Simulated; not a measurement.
All-electron atom: Cm+ in [Rn] 5f6.5 7s2 7p0.5 (fractional occupations, a model configuration).

All-electron calculation, Dirac Kohn-Sham, PBE, spin-unpolarised, spherical densities, finite nucleus; open shells fill j = l - 1/2 first; Fermi nuclear charge, rms radius 5.8153 fm. Program: a radial shooting solver on a logarithmic mesh with Libxc functionals.

Energy parts (eV):
part                       energy
total                  -852782.04
kinetic                1068337.47
electron-nucleus      -2221854.07
Hartree                 314821.82
exchange-correlation    -14087.26

Orbitals (lengths in bohr, moments of r in powers of bohr; r(90%) holds 90 % of the orbital's charge):
\begin{tabular}{lrrrrrr}
orbital & occ. & eigenvalue (eV) & <r^2> & <1/r> & r(90%) & <r^4> \\ \hline
1s1/2 & 2 & -128372.5 & 0.0002319 & 132.4 & 0.0238 & 1.560e-07 \\
2s1/2 & 2 & -24383.32 & 0.003390 & 33.81 & 0.0840 & 0.00002069 \\
2p1/2 & 2 & -23577.66 & 0.002309 & 33.83 & 0.0724 & 0.00001164 \\
2p3/2 & 4 & -18838.68 & 0.003469 & 23.94 & 0.0868 & 0.00002369 \\
3s1/2 & 2 & -6250.131 & 0.02196 & 12.25 & 0.204 & 0.0007344 \\
3p1/2 & 2 & -5875.893 & 0.01961 & 12.17 & 0.196 & 0.0006163 \\
3p3/2 & 4 & -4771.829 & 0.02568 & 9.547 & 0.223 & 0.001033 \\
3d3/2 & 4 & -4176.597 & 0.01916 & 9.451 & 0.199 & 0.0006461 \\
3d5/2 & 6 & -3958.122 & 0.02076 & 8.946 & 0.206 & 0.0007469 \\
4s1/2 & 2 & -1642.573 & 0.1009 & 5.255 & 0.428 & 0.01458 \\
4p1/2 & 2 & -1470.291 & 0.09998 & 5.149 & 0.429 & 0.01465 \\
4p3/2 & 4 & -1176.268 & 0.1265 & 4.251 & 0.482 & 0.02326 \\
4d3/2 & 4 & -901.7488 & 0.1245 & 4.075 & 0.486 & 0.02379 \\
4d5/2 & 6 & -848.4637 & 0.1327 & 3.898 & 0.502 & 0.02695 \\
4f5/2 & 6 & -487.0473 & 0.1232 & 3.647 & 0.501 & 0.02667 \\
4f7/2 & 8 & -472.6605 & 0.1271 & 3.581 & 0.509 & 0.02832 \\
5s1/2 & 2 & -382.6002 & 0.4219 & 2.363 & 0.866 & 0.2489 \\
5p1/2 & 2 & -313.2821 & 0.4532 & 2.253 & 0.903 & 0.2922 \\
5p3/2 & 4 & -240.0876 & 0.5733 & 1.915 & 1.02 & 0.4683 \\
5d3/2 & 4 & -138.0633 & 0.7070 & 1.696 & 1.15 & 0.7505 \\
5d5/2 & 6 & -127.1146 & 0.7571 & 1.627 & 1.19 & 0.8623 \\
6s1/2 & 2 & -66.1802 & 2.005 & 1.002 & 1.90 & 5.747 \\
6p1/2 & 2 & -45.3937 & 2.475 & 0.8936 & 2.13 & 9.038 \\
6p3/2 & 4 & -33.0986 & 3.332 & 0.7509 & 2.48 & 16.58 \\
5f5/2 & 6 & -18.1394 & 1.692 & 1.124 & 1.88 & 5.904 \\
5f7/2 & 0.5 & -16.6966 & 1.795 & 1.094 & 1.93 & 6.750 \\
7s1/2 & 2 & -11.4345 & 12.79 & 0.3722 & 4.85 & 239.1 \\
7p1/2 & 0.5 & -7.4803 & 18.70 & 0.3056 & 5.91 & 521.2 \\
7p3/2 & 0 & -6.1397 & 24.40 & 0.2661 & 6.73 & 877.9 \\
\end{tabular}

The highest occupied level is 7p1/2 at -7.480 eV. Summed over all electrons, <r^2> = 84.05 bohr^2, which gives a Langevin (diamagnetic) susceptibility term of -66.6 x 10^-6 cm^3/mol. The density falls to 0.001 e/bohr^3 at r = 4.98 bohr. The electron density at the nucleus is 8.671e+06 e/bohr^3.

Run time: the run behind this needed 0.24 s (wall time) on one thread (processor not recorded).
